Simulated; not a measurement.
Values are calculated unless marked as measured or tabulated.
Question: Spin polarisation of the 4f4 shell in Nd2+. Start: [Xe] 4f(up 2, down 2); electrons of 4f are moved from spin down to spin up, other shells keep equal spins. Level of theory: scalar-relativistic Kohn-Sham, BLYP, spin-polarised, spherical densities, point nucleus (a radial shooting solver on a logarithmic mesh with Libxc functionals). Estimate the energy gained and the exchange splitting at a moment of 4 Bohr magnetons.

Answer: At moment 4 the spin-polarisation energy is -2.495 eV and the 4f exchange splitting 2.474 eV, that is 0.618 eV per Bohr magneton; E = -I m^2/4 would give I = 0.624 eV.

Timing: two timed runs behind this took 0.34 s of wall time each, on one thread (processor not recorded).
